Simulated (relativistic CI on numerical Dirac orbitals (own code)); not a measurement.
Rf XX: computed level list

These numbers are calculated, not measured: Dirac-Coulomb-Breit CI, separate exchange-only KLI orbitals for each configuration, model QED, unscaled Slater integrals (own radial code, finite nucleus).

Configurations in the expansion (outside the closed core [Xe] 4f14 5d10): 5f5.6s2, 5f7, 5f6.6s, 5f4.6s2.6p, 5f5.6s.6p, 5f4.6s2.5g, 5f3.6s2.6p.7s, 5f3.6s2.7s2, 5f2.6s2.6p.7s2, 5f3.6s.6p.7s2, 5f2.6s2.5g.7s2. Double excitations out of closed p, d and f shells are left out; levels of such configurations are missing from the list, as are those of other unlisted configurations, and high levels can miss mixing partners.

The lowest level is 5f5.6s2 6H°_5/2, with 36 % of that term; Hund's rules for 5f5.6s2 give 6H° with J = 5/2, in agreement.

```
No.  Configuration  Term     J  E (cm⁻¹)   %  Landé g  Lifetime (s)
  1        5f5.6s2   6H°   5/2       0.0  36    0.601              
  2        5f5.6s2   6H°   7/2   19358.2  60    0.919      2.59e-03
  3        5f5.6s2   6H°   5/2   25262.2  28    0.971      2.61e-03
  4        5f5.6s2   6F°   3/2   26919.0  46    0.882      5.10e-03
  5        5f5.6s2   6F°   1/2   30300.2  62   -0.347      2.98e-01
  6        5f5.6s2   6H°   9/2   31986.9  62    1.049      7.73e-03
  7        5f5.6s2   6H°  11/2   39117.8  43    1.083      5.34e-02
  8        5f5.6s2   6F°   7/2   39370.9  43    1.216      5.13e-03
  9        5f5.6s2   4M°  15/2   39938.1  22    1.016              
 10        5f5.6s2   4I°  13/2   43395.7  27    1.083      2.96e-01
 11        5f5.6s2   6F°   9/2   47797.7  35    1.233      1.38e-02
 12        5f5.6s2   6F°   5/2   51712.6  42    1.253      1.36e-03
 13        5f5.6s2   4G°  11/2   55120.7  24    1.191      7.35e-03
 14        5f5.6s2   4I°   9/2   56350.7  31    0.867      1.41e-03
 15        5f5.6s2   6H°   5/2   56883.1  18    1.055      9.37e-04
 16        5f5.6s2   4F°   3/2   58282.1  54    0.699      1.12e-03
 17        5f5.6s2   6H°  15/2   58902.0  32    1.097      3.22e-03
 18     5f4.6s2.6p   6K°   9/2   60111.0  28    0.810              
 19        5f5.6s2   4K°  11/2   60433.3  34    1.066      2.14e-03
 20        5f5.6s2   4L°  13/2   61538.5  40    1.024      2.82e-03
 21        5f5.6s2   6P°   3/2   62384.8  35    1.808      7.43e-03
 22        5f5.6s2   2P°   1/2   64582.1  62    0.357      1.13e-03
 23        5f5.6s2   4G°   7/2   66155.5  31    1.006      1.56e-03
 24        5f5.6s2   4M°  17/2   67254.2  59    1.014      2.72e-03
 25        5f5.6s2   2G°   7/2   70422.5  34    0.936      1.17e-03
 26        5f5.6s2   4G°   9/2   73400.0  36    1.036      3.75e-03
 27        5f5.6s2   4G°   5/2   75051.4  21    0.932      1.50e-03
 28        5f5.6s2   4I°   9/2   75137.4  28    1.025      1.42e-03
 29        5f5.6s2   4L°  15/2   75200.6  51    1.004      3.90e-03
 30     5f4.6s2.6p   4H°   7/2   75633.0  40    0.716      1.06e-02
 31        5f5.6s2   4H°  11/2   76560.6  27    1.097      3.55e-03
 32        5f5.6s2   4M°  19/2   76835.1  47    1.049      5.01e-02
 33        5f5.6s2   4K°  13/2   78684.1  51    0.974      3.67e-03
 34        5f5.6s2   4F°   5/2   79447.9  48    1.058      2.07e-03
 35        5f5.6s2   2N°  21/2   79580.1  43    1.058      3.83e+00
 36        5f5.6s2   4P°   3/2   80174.9  25    1.261      2.27e-03
 37        5f5.6s2   2M°  17/2   80642.8  42    1.014      1.95e-01
 38        5f5.6s2   4I°  13/2   81193.1  30    1.076      3.09e-03
 39     5f4.6s2.6p   6K°  11/2   82003.2  20    0.982      1.98e-03
 40        5f5.6s2   4D°   7/2   82207.6  33    1.379      2.18e-03
 41        5f5.6s2   4F°   9/2   83536.1  24    1.079      1.61e-03
 42        5f5.6s2   4G°   5/2   83693.7  24    1.051      1.25e-03
 43        5f5.6s2   6H°  15/2   84992.8  28    1.104      1.30e-03
 44     5f4.6s2.6p   6K°  11/2   87944.3  27    0.958      1.41e-03
 45     5f4.6s2.6p   4G°   5/2   87956.4  15    0.976      1.55e-03
```

Energies count from the lowest computed level; ° marks odd parity; lifetimes are radiative, by E1, M1, E2, M2, E3 decay to levels of this space only; some are left blank where a channel outside the calculation adds to the decay or the decay crosses a small, uncertain gap.

The mean weight of the leading LS term, summed over parents, in these 45 levels is 37 %, and that of the leading jj configuration (from the same eigenvectors) 66 %, so jj coupling describes them better and the LS labels are nominal.

At this charge transitions that keep the count of f electrons are usually good to a few per cent. Terms inside the open d or f shell come out 10 to 20 % too wide with unscaled integrals. Levels that differ in their count of f electrons can be misplaced by several ten thousand cm⁻¹, since the correlation energy of f electrons is missing or only estimated; rates across such gaps can be off by orders of magnitude.

LS names give the leading component of a level, which can be under half, so a name can repeat, a term be missing and a line seem to break the LS rules.

Run time: the run behind this took 12 s of wall time on one thread of Arm Neoverse N1. The host was shared with other jobs, which can slow a run.
